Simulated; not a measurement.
`C[Se][InH][F]` → `[CH2]` (triplet) + `[F][InH][SeH]`  (formal loss of a carbene)

Gas-phase electronic energies from the program, PBE0-D4/def2-TZVP geometries. CBS: MP2 limit from def2 TZ/QZ plus the TZ coupled-cluster correction, frozen cores. This one scheme is used for every species. Triplets are unrestricted, without spin–orbit coupling. def2 core potentials past Kr. For In, Se outer-core shells are correlated without core-valence functions, which leaves a few kJ/mol of doubt a bond. Scalar relativity is left out up to krypton. One conformer a species, not always the lowest.

| species | HF/CBS(def2) energy (Eh) |
| --- | --- |
| `C[Se][InH][F]` | -2728.87301 |
| `[CH2]` (triplet) | -38.94079 |
| `[F][InH][SeH]` | -2689.82780 |

Q: Work out ΔE.

A: ΔE = (-38.94079) + (-2689.82780) − (-2728.87301) = 0.10442 Eh = +65.5 kcal/mol. CCSD(T)/CBS gives +102.6 kcal/mol.

Largest T1 diagnostic among the species: 0.014.

From PBE to PBE0 (25 % exact exchange), in def2-TZVPP and without D4, ΔE moves by −2.6 kcal/mol. Leaving LDA and LC-ωPBE aside and taking each functional with its dispersion term where it has one, the values, not all of them listed here, spread over 8.8 kcal/mol, from r2SCAN0-D4 to PBE-D4. LDA lies +16.2 kcal/mol from PBE without D4. In def2-TZVPP, CCSD(T) changes the Hartree–Fock value by +34.2 kcal/mol (the triples alone add +3.1 kcal/mol) and MP2 changes it by +37.8 kcal/mol.

Wall times of runs on species here (3 to 8 atoms): PBE-D4/def2-TZVPP single point (3 runs), 0.5 to 2.5 s each; PBE0-D4/def2-TZVP vibrational analysis (3 runs), 1.9 s to 2.2 min each. They ran on 2 to 4 threads of AMD EPYC 7R13 or Arm Neoverse V1. The hosts were shared, and the program was a development build.
